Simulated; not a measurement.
Results of a calculation; reference values are marked as such.
Q: Code: a radial shooting solver on a logarithmic mesh with Libxc functionals. Model: scalar-relativistic Kohn-Sham, PBEsol, spin-polarised, spherical densities, point nucleus; open shells are filled with parallel spins first (spin-orbit coupling, left out, can overturn this in heavy ions). Each species is in its NIST ground configuration. Rank Sr, Be, Ra, Mg, Ca, Ba by mean radius of the outermost orbital (bohr), largest first.

A: Ba 4.77, Ra 4.71, Sr 4.32, Ca 4.01, Mg 3.15, Be 2.61.

Cost: 12 timed runs behind this took 0.05 to 0.35 s of wall time each (median 0.15 s), on one thread (processor not recorded).
